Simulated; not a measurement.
Reactions of C$_{2}$H$_{7}$Ga (`[CH3][GaH][CH3]`).

Calculated with an electronic-structure code (gas phase, PBE0-D4/def2-TZVP geometries, no zero-point term in ΔE). CCSD(T)/CBS adds triple-zeta CCSD(T) − MP2 to the extrapolated MP2 energy (def2 sets, frozen cores). This one scheme is used for every species, atoms too. Double bonds are as drawn, so ΔE can hold a change between cis and trans. Open shells (•) are unrestricted, without spin–orbit coupling. Spin–orbit coupling would lower the free atoms: a little for C; clearly for Ga. For Ga outer-core shells are correlated without core-valence functions, so the limit isn't a true one: a few kJ/mol of doubt a bond, and 10 to 20 or more in all where bonds break to atoms. Scalar relativity is left out up to krypton. Each species was taken in one conformer, which may not be the lowest.

Order these by ΔE at CCSD(T)/CBS, lowest first. (Best estimate.)
A. `[CH3][GaH][CH3]` + `CCNC` → `CC[N](C)[GaH][CH3]` + CH₄
B. `[CH3][GaH][CH3]` + `[CH3][Ga]([CH3])[O][SiH3]` → `[CH3][Ga]([CH3])[O][Ga]([CH3])[CH3]` + SiH₄
C. `[CH3][GaH][CH3]` + `N=C=O` → `[CH3][GaH][N]=C=O` + CH₄
D. `[CH3][GaH][CH3]` + HCl → `[CH3][GaH][Cl]` + CH₄
E. `[CH3][GaH][CH3]` + `CBBC` → `C[BH][GaH][CH3]` + `CBC`
F. `[CH3][GaH][CH3]` → 2 C• + Ga• + 7 H•
G. `[CH3][GaH][CH3]` + `C=N` → `C=[N][GaH][CH3]` + CH₄
H. `[CH3][GaH][CH3]` + `O=C/C=[CH]/[AlH2]` → `[CH3][GaH][CH]=O` + `C/C=[CH]/[AlH2]`

D (-151.6 kJ/mol), C (-115.9 kJ/mol), A (-74.2 kJ/mol), G (-46.1 kJ/mol), E (-11.1 kJ/mol), B (+19.4 kJ/mol), H (+44.1 kJ/mol), F (+3373.6 kJ/mol).

Largest T1 diagnostic: 0.018, for `N=C=O`.

Wall times of runs on species here (2 to 19 atoms): PBE0-D4/def2-TZVP relaxation (19 runs), 0.65 s to 4.9 min each on 2 to 5 threads, plus one NVIDIA H100 GPU for 3 of the runs; PBE0-D4/def2-TZVP vibrational analysis (15 runs), 1.5 s to 3.1 min each on 2 to 4 threads, plus one NVIDIA H100 GPU for one of the runs. They ran on various AMD EPYC, Arm Neoverse and Intel Xeon processors (where recorded). Some hosts and some GPUs were shared, and the program was a development build.
